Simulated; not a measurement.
`B[SiH](C)Cl` + CH₃OH → `B[SiH](C)CO` + HCl at 500 K and 1 bar (formal exchange of groups at the Si–Cl bond).

Computed with an electronic-structure code on PBE0-D4/def2-TZVP structures; ΔE is electronic, products minus reactants. CBS: MP2 limit from def2 TZ/QZ plus the TZ coupled-cluster correction, frozen cores. This one scheme is used for every species. One conformer a species, not always the lowest.

```tsv
species	CCSD(T)/CBS energy (Eh)	H − E (kJ/mol)	S (J/(mol·K))
`B[SiH](C)Cl`	-815.33808	222.2	405.5
CH₃OH	-115.61712	157.0	265.4
`B[SiH](C)CO`	-470.52837	340.1	456.2
HCl	-460.38127	32.5	201.9
```

H − E and S are ideal-gas, rigid-rotor, harmonic terms from PBE0-D4/def2-TZVP, for one conformer and one mirror image of each species. 1 Eh = 2625.50 kJ/mol, R = 8.31446 J/(mol·K).

**Question.** By hand: ΔE, ΔH, ΔS and ΔG.

**Answer.** ΔE = (-470.52837) + (-460.38127) − (-815.33808) − (-115.61712) = 0.04556 Eh = 119.6 kJ/mol. Δ(H − E) = 340.1 + 32.5 − 222.2 − 157.0 = -6.6, so ΔH = 113.0 kJ/mol. ΔS = 456.2 + 201.9 − 405.5 − 265.4 = -12.8 J/(mol·K). ΔG = 113.0 − 500 × (-12.8)/1000 = 119.4 kJ/mol.

**Question.** By hand: the equilibrium constant, and the temperature at which ΔG would vanish if ΔH and ΔS stayed fixed.

**Answer.** log₁₀ K = −ΔG/(RT ln 10) = -12.5. ΔH and −TΔS have one sign here, so there is no such temperature.

The number of gas molecules stays the same, so ΔS is small and ΔH decides. A doubt of 5 kJ/mol in ΔE shifts log₁₀ K by 0.5 here. Other conformers and mirror images would add mixing entropy, several J/(mol·K) or more a flexible species. These are equilibria of isolated gas molecules and say nothing of rates. Largest T1 diagnostic: 0.011 (customary marks: 0.02 for closed shells, 0.045 for open ones).

ΔS is within the doubt of such terms, so its sign, and with it that verdict, could turn.

Wall times of runs on species here (2 to 14 atoms): PBE0-D4/def2-TZVP relaxation (4 runs), 0.65 to 86 s each; PBE0-D4/def2-TZVP vibrational analysis (4 runs), 1.5 s to 2.7 min each. They ran on 2 to 4 threads of AMD EPYC 9B14 or Arm Neoverse V2 (where recorded). Some hosts were shared with other jobs. The program was a development build.
